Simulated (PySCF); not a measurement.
Isomers of C2H13NSi3.

All values: wB97X-D/def2-SVPD (PySCF) at GFN2-xTB geometries, gas phase, one conformer each. Core orbitals are frozen in the response; Δα² is half the sum of the squared differences of the principal polarisabilities.

**Question.** Rank by polarisability anisotropy Δα, highest first.
A. `[CH3:1][CH2:2][SiH2:3][N:4]([SiH3:5])[SiH3:6]` with C1–C2–Si3–N4 -55°, C2–Si3–N4–Si5 -51°
B. `[CH3:1][N:2]([CH3:3])[SiH2:4][SiH2:5][SiH3:6]` with C1–N2–Si4–Si5 -74°, N2–Si4–Si5–Si6 18°
C. `[CH3:1][SiH:2]([CH3:3])[N:4]([SiH3:5])[SiH3:6]` with C1–Si2–N4–Si5 177°
D. `[CH3:1][NH:2][SiH2:3][SiH2:4][CH2:5][SiH3:6]` with C1–N2–Si3–Si4 179°, N2–Si3–Si4–C5 -154°, Si3–Si4–C5–Si6 70°

**Answer.** D (4.66 Å³), B (3.83 Å³), C (2.90 Å³), A (2.34 Å³).

**Question.** Rank by HOMO–LUMO gap, highest first.
A. `[CH3:1][NH:2][SiH2:3][CH:4]([SiH3:5])[SiH3:6]` with C1–N2–Si3–C4 177°, N2–Si3–C4–Si5 -179°
B. `[CH3:1][NH:2][SiH2:3][SiH2:4][CH2:5][SiH3:6]` with C1–N2–Si3–Si4 179°, N2–Si3–Si4–C5 -154°, Si3–Si4–C5–Si6 70°
C. `[CH3:1][N:2]([CH3:3])[SiH2:4][SiH2:5][SiH3:6]` with C1–N2–Si4–Si5 -74°, N2–Si4–Si5–Si6 18°
D. `[CH3:1][CH2:2][SiH2:3][N:4]([SiH3:5])[SiH3:6]` with C1–C2–Si3–N4 -55°, C2–Si3–N4–Si5 -51°

**Answer.** D (10.88 eV), A (10.55 eV), B (9.86 eV), C (9.13 eV).

**Question.** Rank by dipole moment, highest first.
A. `[CH3:1][NH:2][SiH2:3][CH:4]([SiH3:5])[SiH3:6]` with C1–N2–Si3–C4 177°, N2–Si3–C4–Si5 -179°
B. `[CH3:1][NH:2][SiH2:3][SiH2:4][CH2:5][SiH3:6]` with C1–N2–Si3–Si4 179°, N2–Si3–Si4–C5 -154°, Si3–Si4–C5–Si6 70°
C. `[CH3:1][CH2:2][SiH2:3][N:4]([SiH3:5])[SiH3:6]` with C1–C2–Si3–N4 -55°, C2–Si3–N4–Si5 -51°
D. `[CH3:1][Si@@:2]([NH2:3])([SiH3:4])[CH2:5][SiH3:6]` with C1–Si2–N3–H -170° and 52°, C1–Si2–C5–Si6 -61°

**Answer.** A (1.62 D), D (1.38 D), B (1.00 D), C (0.67 D).

All values together:

```tsv
SMILES	μ (D)	HOMO (eV)	LUMO (eV)	α (Å³)	Δα (Å³)
CN(C)[SiH2][SiH2][SiH3]	0.60	-8.04	1.09	17.71	3.83
CN[SiH2]C([SiH3])[SiH3]	1.62	-8.68	1.87	16.65	4.48
CC[SiH2]N([SiH3])[SiH3]	0.67	-9.25	1.63	15.95	2.34
CN[SiH2][SiH2]C[SiH3]	1.00	-8.60	1.26	17.16	4.66
C[SiH](C)N([SiH3])[SiH3]	0.75	-9.06	1.80	15.90	2.90
C[Si@@](N)([SiH3])C[SiH3]	1.38	-8.83	1.81	17.16	2.42
C[SiH2]N([SiH3])[SiH2]C	0.66	-9.04	1.88	15.93	3.89
```

Conformers: `[CH3:1][N:2]([CH3:3])[SiH2:4][SiH2:5][SiH3:6]` with C1–N2–Si4–Si5 -74°, N2–Si4–Si5–Si6 18°; `[CH3:1][NH:2][SiH2:3][CH:4]([SiH3:5])[SiH3:6]` with C1–N2–Si3–C4 177°, N2–Si3–C4–Si5 -179°; `[CH3:1][CH2:2][SiH2:3][N:4]([SiH3:5])[SiH3:6]` with C1–C2–Si3–N4 -55°, C2–Si3–N4–Si5 -51°; `[CH3:1][NH:2][SiH2:3][SiH2:4][CH2:5][SiH3:6]` with C1–N2–Si3–Si4 179°, N2–Si3–Si4–C5 -154°, Si3–Si4–C5–Si6 70°; `[CH3:1][SiH:2]([CH3:3])[N:4]([SiH3:5])[SiH3:6]` with C1–Si2–N4–Si5 177°; `[CH3:1][Si@@:2]([NH2:3])([SiH3:4])[CH2:5][SiH3:6]` with C1–Si2–N3–H -170° and 52°, C1–Si2–C5–Si6 -61°; `[CH3:1][SiH2:2][N:3]([SiH3:4])[SiH2:5][CH3:6]` with C1–Si2–N3–Si4 -173°, Si2–N3–Si5–C6 177°.

Time and hardware: 7 timed runs behind this (TDDFT wB97X-D/def2-SVPD; inputs of 19 atoms) needed 96 s to 3.9 min of wall time each (median 2.6 min), on one thread of various Arm Neoverse and Intel Xeon processors. The hosts were shared with other jobs.
